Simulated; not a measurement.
`BCOC(F)F` + H₂ → `COC(F)F` + BH₃ at 298.15 K and 1 bar (hydrogenolysis of a C–B bond).

Gas-phase electronic energies from the program, PBE0-D4/def2-TZVP geometries. CCSD(T)/CBS is the MP2 limit (def2-TZVPP, def2-QZVPP) plus CCSD(T) − MP2 in def2-TZVPP, frozen cores. This one scheme is used for every species. Each species was taken in one conformer, which may not be the lowest.

```tsv
species	CCSD(T)/CBS energy (Eh)	H − E (kJ/mol)	S (J/(mol·K))
`BCOC(F)F`	-378.62708	218.3	339.3
H₂	-1.17544	35.1	130.4
`COC(F)F`	-353.25678	188.9	308.5
BH₃	-26.55200	78.7	188.3
```

H − E and S are ideal-gas, rigid-rotor, harmonic terms from PBE0-D4/def2-TZVP, for one conformer and one mirror image of each species. For small species the MP2-based limit differs from directly extrapolated CCSD(T) by up to some mEh (0.8 for H₂); such offsets cancel only in part. 1 Eh = 2625.50 kJ/mol, R = 8.31446 J/(mol·K).

**Question.** By hand: ΔE, ΔH, ΔS and ΔG.

**Answer.** ΔE = (-353.25678) + (-26.55200) − (-378.62708) − (-1.17544) = -0.00626 Eh = -16.4 kJ/mol. Δ(H − E) = 188.9 + 78.7 − 218.3 − 35.1 = 14.2, so ΔH = -2.2 kJ/mol. ΔS = 308.5 + 188.3 − 339.3 − 130.4 = 27.1 J/(mol·K). ΔG = -2.2 − 298.15 × (27.1)/1000 = -10.3 kJ/mol.

**Question.** By hand: the equilibrium constant, and the temperature at which ΔG would vanish if ΔH and ΔS stayed fixed.

**Answer.** log₁₀ K = −ΔG/(RT ln 10) = 1.8. ΔH and −TΔS have one sign here, so there is no such temperature.

TΔS isn't small against ΔH here. A doubt of 5 kJ/mol in ΔE shifts log₁₀ K by 0.9 here. Other conformers and mirror images would add mixing entropy, several J/(mol·K) or more a flexible species. These are equilibria of isolated gas molecules and say nothing of rates. Largest T1 diagnostic: 0.012 (customary marks: 0.02 for closed shells, 0.045 for open ones).

Wall-clock times of runs on species here (2 to 11 atoms): PBE0-D4/def2-TZVPP single point (4 runs), 0.05 to 2.4 s each on 2 to 4 threads; CCSD(T)/def2-QZVPP single point (2 runs), 0.15 to 4.6 s each on 2 threads; PBE0-D4/def2-TZVP relaxation (4 runs), 0.15 to 26 s each on 2 to 4 threads, plus one NVIDIA H100 GPU for one of the runs; MP2/def2-QZVPP single point (2 runs), 20 to 42 s each on 2 to 4 threads. They ran on AMD EPYC 7R13 or Arm Neoverse V2 (where recorded). Some hosts and some GPUs were shared with other jobs. The program was a development build.
